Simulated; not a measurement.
Species: Md III. Configuration: [Rn] 5f13 (the NIST ground configuration). All-electron calculation, scalar-relativistic Kohn-Sham, r2SCAN, spin-polarised, spherical densities, finite nucleus; open shells are filled with parallel spins first (spin-orbit coupling, left out, can overturn this in heavy ions); meta-GGA in the generalised Kohn-Sham scheme; Fermi nuclear charge, rms radius 5.89 fm (estimated from 0.836 A^(1/3) + 0.57 fm). Program: a radial shooting solver on a logarithmic mesh with Libxc functionals. Some entries of the table are withheld. Estimate them.

| orbital | occ. | eigenvalue (eV) | r(max) (bohr) |
|---|---|---|---|
| 1s down | 1 | -146378.9 | 0.006774 |
| 1s up | 1 | -146378.9 | 0.006774 |
| 2s up | 1 | -28453.33 | 0.04153 |
| 2s down | 1 | -28453.33 | 0.04153 |
| 2p up | 3 | -22761.79 | 0.03659 |
| 2p down | 3 | -22761.79 | 0.03659 |
| 3s up | 1 | -7417.681 | 0.1184 |
| 3s down | 1 | -7417.465 | 0.1184 |
| 3p up | 3 | -5866.465 | 0.1236 |
| 3p down | 3 | -5866.233 | 0.1236 |
| 3d up | 5 | -4707.555 | 0.1017 |
| 3d down | 5 | -4707.376 | 0.1017 |
| 4s up | 1 | -2006.189 | 0.2626 |
| 4s down | 1 | -2006.092 | 0.2626 |
| 4p up | 3 | -1500.243 | 0.2852 |
| 4p down | 3 | -1500.188 | 0.2852 |
| 4d up | 5 | -1056.338 | 0.2877 |
| 4d down | 5 | -1056.264 | 0.2877 |
| 4f up | 7 | -611.0444 | 0.2462 |
| 4f down | 7 | -610.8707 | 0.2462 |
| 5s up | 1 | -473.9796 | 0.5346 |
| 5s down | 1 | -473.4252 | 0.5345 |
| 5p up | 3 | -312.4582 | 0.5990 |
| 5p down | 3 | -311.6967 | 0.5987 |
| 5d up | 5 | -159.5776 | 0.6661 |
| 5d down | 5 | -158.6914 | 0.6657 |
| 6s up | 1 | -78.3184 | 1.122 |
| 6s down | 1 | -77.6740 | 1.123 |
| 6p up | 3 | -41.1634 | 1.372 |
| 6p down | 3 | -40.7750 | 1.375 |
| 5f up | 7 | (1) | 0.8024 |
| 5f down | 6 | (2) | 0.8028 |

Answer. 
(1) 5f up eigenvalue (eV): -20.6858
(2) 5f down eigenvalue (eV): -19.8927

Timing: the run behind this took 0.38 s of wall time on one thread (processor not recorded).
